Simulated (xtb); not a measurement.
BrSi, charge +1, singlet, from a rough starting geometry (a state made from the parent by changing its charge).

Here is a job for xtb.
```
$ xtb mol.xyz --gfn 2 --chrg 1 --opt vtight --json

# file mol.xyz
2

Si     0.05022442    -0.02939988    -1.10156141
Br     0.00145134     0.04015444     1.07127986
```

### Question
What does this run give for the HOMO-LUMO gap, total energy at the end of the optimisation?

### Answer

The HOMO-LUMO gap is 3.22 eV and the total energy at the end of the optimisation is -5.3395 Eh.
